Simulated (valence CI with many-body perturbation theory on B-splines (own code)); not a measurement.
## Questions on Bh XCIV

Method: relativistic CI+MBPT: four valence electrons over a frozen Dirac-Fock core [Ne], a basis of 9 s, 9 p, 8 d, 6 f, 3 g, 1 h functions for each j, with the one-electron correlation potential Σ1, the two-electron term Σ2, the three-electron term Σ3, Breit, model QED; selected CI, second order for the rest, scaled by the run's own slope (own B-spline code, finite nucleus).

No measured spectrum was set against this ion. As an estimate, large intervals hold to a few tenths of a per cent, small ones and those within an open d or f shell to about a per cent.

Levels are named by their leading jj configuration (3d3/2^4 stands for four electrons in 3d with j = 3/2), which in mixed levels can hold well under half, so a name can repeat and another be missing.

Rates and lifetimes use the calculated energies. Strong lines usually hold to 10 to 20 %, long lifetimes can be off by a factor of two.

Task: What is the ground level?

Result: (3s^2 3p1/2^2) J=0, composition 67 % 3s²3p² ³P + 33 % 3s²3p² ¹S.

Task: Where does the other parity begin?

Result: At (3s 3p1/2^2 3p3/2) J=2, 2616.0 eV.

Task: What are the static dipole polarisabilities of the lowest levels?

Result: (3s^2 3p1/2^2) J=0 0.000207 bohr³, of which the core gives 7.76e-06.

Task: What is the ionisation energy?

Result: 17022 eV; NIST lists 17000 ± 400 eV (theoretical).

Task: Name the longest-lived excited levels whose lifetime is computed, and their main decay.

Result: (3s^2 3p1/2 3p3/2) J=2 at 2313.3 eV lives 139 ps, mostly by E2 to (3s^2 3p1/2^2) J=0; (3s^2 3p1/2 3d3/2) J=2 at 2652.6 eV lives 31.6 ps, mostly by E1 to (3s^2 3p1/2 3p3/2) J=2.

Task: How well does LS coupling describe the low levels?

Result: Among the lowest 20 levels the leading LS term, summed over configurations, holds 58 % on average. For single configurations the figures are 53 % in LS and 90 % in jj coupling. Terms mix most in the J = 2 level at 3469.3 eV, where the leading one holds 27 %.

Cost: the run behind this took 31 s (wall time) on one thread of Arm Neoverse V1. The host was shared with other jobs, which can slow a run.
